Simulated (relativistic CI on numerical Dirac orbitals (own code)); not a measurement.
Db LXXXVII: q coefficients and field-shift factors

These numbers are calculated, not measured: Dirac-Coulomb-Breit CI, orbitals from a KLI potential per configuration, derivatives by finite differences, unscaled Slater integrals, QED left out (own radial code, finite nucleus).

CI space (outside the closed core [Ne]): 3s2 3p6 3d, 3s2 3p5 3d2, 3s 3p6 3d2, 3s2 3p6 4s, 3s2 3p6 4p, 3p6 3d3, 3p5 3d4. Double excitations out of closed p, d and f shells are left out; levels of such configurations are missing from the list, as are those of other unlisted configurations, and high levels can miss mixing partners.

With x = (α/α₀)² − 1 an excitation energy changes as ω = ω₀ + qx; K = 2q/ω₀ is the relative enhancement. Terms are leading LS components, so labels can repeat. The field-shift factor is F = δν/δ⟨r²⟩ for the transition from the lowest level.

Lowest level 3s2 3p6 3d 2D_3/2.

```
               Level  ω₀ (cm⁻¹)   q (cm⁻¹)  F (GHz/fm²)
   3s2 3p6 3d 2D_5/2    3141603  3.287e+06          530
 3s2 3p5 3d2 4D°_3/2    3297081     409500          403
 3s2 3p5 3d2 4D°_1/2    3364421     436300          409
 3s2 3p5 3d2 4F°_5/2    3383917     399300          406
 3s2 3p5 3d2 2G°_7/2    3390877     375900          403
 3s2 3p5 3d2 2P°_3/2    3727687     446600          419
 3s2 3p5 3d2 4D°_5/2    6354351  3.679e+06          930
 3s2 3p5 3d2 4G°_9/2    6388808  3.644e+06          929
 3s2 3p5 3d2 4F°_7/2    6446761  3.665e+06          934
 3s2 3p5 3d2 4D°_3/2    6509445  3.687e+06          933
3s2 3p5 3d2 2H°_11/2    6515927  3.618e+06          933
 3s2 3p5 3d2 4P°_5/2    6523161  3.673e+06          935
 3s2 3p5 3d2 2G°_7/2    6547257  3.652e+06          935
```

At this charge energies of transitions that change n are usually good to better than 1 %, and those within a shell (Δn = 0) to a few per cent.

(1) Which transition from the lowest level has the largest |K|?

Results:

(1) 3s2 3p6 3d 2D_5/2 at 3141603 cm⁻¹, K = 2.09.
